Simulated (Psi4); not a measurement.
The Psi4 input:
```
memory 2 GB

molecule mol {
-1 2
O     2.755592    0.365194    0.517946
Si    1.262275   -0.262589    0.261444
O     1.445144   -1.609957   -0.663162
O     0.667981   -0.611104    1.747757
O     0.308070    0.776063   -0.490967
Si   -1.360671    0.436863   -0.658210
O    -1.794114    2.131960   -0.509475
O    -1.194855   -1.309436   -1.018470
O    -1.897948    0.017650    0.923455
H     3.373396    0.088077   -0.149031
H     0.571874   -1.759155   -1.073620
H    -0.293612   -0.464604    1.709408
H    -1.078414    2.660634   -0.149671
H    -1.304206   -1.839583   -0.225174
H    -2.210446    0.791825    1.386146
}

set {
  basis sto-3g
  reference uks
}

energy('r2scan')
print_variables()
```

### Question
Give the nuclear repulsion energy at the level R2SCAN/STO-3G in Psi4.

### Answer
759.5408 Eh

### Question
Give the total energy at the level R2SCAN/STO-3G.

### Answer
-1094.8325 Eh

### Question
Estimate the <S^2> that R2SCAN/STO-3G returns for this input.

### Answer
0.752

### Question
What number of basis functions does R2SCAN/STO-3G give?

### Answer
59

A gas-phase anion may not be bound at this level; its values then depend on the basis.

These values belong to the state on which the SCF converged, which isn't shown to be the lowest.
